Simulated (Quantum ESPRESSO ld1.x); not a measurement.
The numbers below are computed, except where a source is named.
Species: Pu41+. Configuration: [Kr] 4d10 4f7.

Code: ld1.x of Quantum ESPRESSO 7.5. Model: Dirac Kohn-Sham, LDA (Slater exchange, VWN5 correlation), spin-unpolarised, spherical densities, point nucleus; open shells are shared between the two j in proportion to 2j + 1.

Energy parts (eV):
part                    energy
total                  -780889
kinetic                 975657
electron-nucleus      -1942577
Hartree                 197355
exchange-correlation    -11323

Orbitals (lengths in bohr, moments of r in powers of bohr; r(max) is where P^2 peaks):
orbital,occ.,eigenvalue (eV),<r>,r(max),<1/r>,<r^2>,small-component weight
1s1/2,2,-123660,0.01321,0.007800,128.0,0.0002459,1.34e-01
2s1/2,2,-24607.9,0.05464,0.04695,32.49,0.003610,3.18e-02
2p1/2,2,-23803.4,0.04412,0.03330,32.36,0.002476,3.19e-02
2p3/2,4,-19540.2,0.05463,0.04251,23.36,0.003638,2.67e-02
3s1/2,2,-7444.32,0.1420,0.1325,11.83,0.02322,1.10e-02
3p1/2,2,-7081.58,0.1332,0.1225,11.71,0.02080,1.10e-02
3p3/2,4,-6085.21,0.1517,0.1406,9.334,0.02676,9.45e-03
3d3/2,4,-5520.09,0.1306,0.1078,9.231,0.01999,9.33e-03
3d5/2,6,-5319.93,0.1360,0.1126,8.763,0.02155,8.96e-03
4s1/2,2,-2994.23,0.2987,0.2895,5.277,0.1007,4.35e-03
4p1/2,2,-2830.30,0.2952,0.2845,5.176,0.09915,4.26e-03
4p3/2,4,-2540.16,0.3269,0.3167,4.364,0.1211,3.72e-03
4d3/2,4,-2283.59,0.3174,0.3015,4.223,0.1156,3.55e-03
4d5/2,6,-2227.64,0.3261,0.3102,4.062,0.1218,3.42e-03
4f5/2,3,-1902.96,0.3009,0.2549,3.862,0.1035,3.12e-03
4f7/2,4,-1886.62,0.3048,0.2584,3.803,0.1060,3.07e-03
5s1/2,0,-1578.90,0.5423,0.5476,2.789,0.3284,2.03e-03
5p1/2,0,-1503.64,0.5475,0.5523,2.724,0.3360,1.97e-03
5p3/2,0,-1394.10,0.5902,0.5998,2.416,0.3901,1.80e-03

The highest occupied level is 4f7/2 at -1886.6 eV. Summed over all electrons, <r^2> = 3.243 bohr^2, which gives a Langevin (diamagnetic) susceptibility term of -2.57 x 10^-6 cm^3/mol. For comparison, the ionisation energy in NIST's Atomic Spectra Database is 1890 eV (theoretical). In exact Kohn-Sham theory the highest level is minus the ionisation energy; the functional's error, spin-orbit coupling or QED terms that a run lacks, the filling of open shells and the uncertainty of a tabulated value can all part the two. The density falls to 0.001 e/bohr^3 at r = 0.97 bohr.

Beside tabulated values, note that spin-unpolarised runs miss the spin-polarisation part of the exchange energy of open shells.

Timing: the calculation behind this took 0.89 s on one thread (processor not recorded).
